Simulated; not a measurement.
The numbers below are computed, except where a source is named.
Q: Numerical settings for neutral hassium, [Rn] 5f14 6d6 7s2. Level of theory: Dirac Kohn-Sham, PBE, spin-unpolarised, spherical densities, point nucleus; open shells are shared between the two j in proportion to 2j + 1 (a radial shooting solver on a logarithmic mesh with Libxc functionals). The defaults (mesh step 0.008 in ln r, mesh end at 40 bohr or more with all orbitals vanishing there, Anderson mixing 0.5 over 9 steps, residual threshold near 1e-9 with the energy settled to 1e-9 hartree or 1e-11 of itself, here a cap of 74 iterations) give E = -42964.883 hartree and 6d5/2 at -4.453 eV in 15 iterations. Run on one thread of a shared host, so times are rough (Arm Neoverse V1): 0.26 s of CPU time, 0.26 s wall, 15 iterations on 2728 mesh points. One setting is changed at a time: mesh step in ln r 0.05; mesh step in ln r 0.003; mesh step in ln r 0.08; mesh end (bohr) 5; mesh end (bohr) 20; residual threshold 0.01; residual threshold 1e-16; mixing 1.5; linear mixing, mixing 0.8; linear mixing, mixing 0.5; mixing history 2; iteration cap 8. Which runs fail to converge, and which converge to a wrong energy?

A: Not converged within the cap: mesh step in ln r 0.08; residual threshold 1e-16; linear mixing, mixing 0.8; iteration cap 8. Settings that end as converged yet miss the energy by more than 1 mhartree: mesh end (bohr) 5 (+0.135 hartree).
